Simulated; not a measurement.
`C[Si](F)(F)CO` + H₂ → `C[Si](C)(F)F` + H₂O at 700 K and 1 bar (hydrogenolysis of a C–O bond).

Isolated molecules relaxed with PBE0-D4/def2-TZVP; ΔE leaves out vibrations. CBS: MP2 limit from def2 TZ/QZ plus the TZ coupled-cluster correction, frozen cores. This one scheme is used for every species. Each species was taken in one conformer, which may not be the lowest.

| species | CCSD(T)/CBS energy (Eh) | H − E (kJ/mol) | S (J/(mol·K)) |
| --- | --- | --- | --- |
| `C[Si](F)(F)CO` | -643.70737 | 314.5 | 506.8 |
| H₂ | -1.17544 | 46.8 | 155.3 |
| `C[Si](C)(F)F` | -568.55831 | 289.7 | 459.0 |
| H₂O | -76.37941 | 80.5 | 218.4 |

H − E and S are ideal-gas, rigid-rotor, harmonic terms from PBE0-D4/def2-TZVP, for one conformer and one mirror image of each species. For small species the MP2-based limit differs from directly extrapolated CCSD(T) by up to some mEh (0.8 for H₂); such offsets cancel only in part. 1 Eh = 2625.50 kJ/mol, R = 8.31446 J/(mol·K).

Task: By hand: ΔE, ΔH, ΔS and ΔG.

Result: ΔE = (-568.55831) + (-76.37941) − (-643.70737) − (-1.17544) = -0.05491 Eh = -144.2 kJ/mol. Δ(H − E) = 289.7 + 80.5 − 314.5 − 46.8 = 8.9, so ΔH = -135.3 kJ/mol. ΔS = 459.0 + 218.4 − 506.8 − 155.3 = 15.3 J/(mol·K). ΔG = -135.3 − 700 × (15.3)/1000 = -146.0 kJ/mol.

Task: By hand: the equilibrium constant, and the temperature at which ΔG would vanish if ΔH and ΔS stayed fixed.

Result: log₁₀ K = −ΔG/(RT ln 10) = 10.9. ΔH and −TΔS have one sign here, so there is no such temperature.

ΔH outweighs TΔS. A doubt of 5 kJ/mol in ΔE shifts log₁₀ K by 0.4 here. Other conformers and mirror images would add mixing entropy, several J/(mol·K) or more a flexible species. These are equilibria of isolated gas molecules and say nothing of rates. Largest T1 diagnostic: 0.011 (customary marks: 0.02 for closed shells, 0.045 for open ones).

Wall-clock times of runs on species here (2 to 12 atoms): PBE0-D4/def2-TZVP relaxation (4 runs), 0.15 to 66 s each; PBE0-D4/def2-TZVP vibrational analysis (4 runs), 0.15 s to 2.4 min each. They ran on 2 to 4 threads of Arm Neoverse N1 or Arm Neoverse V2 (where recorded). Some hosts were shared, so the times are rough. The program was a development build.
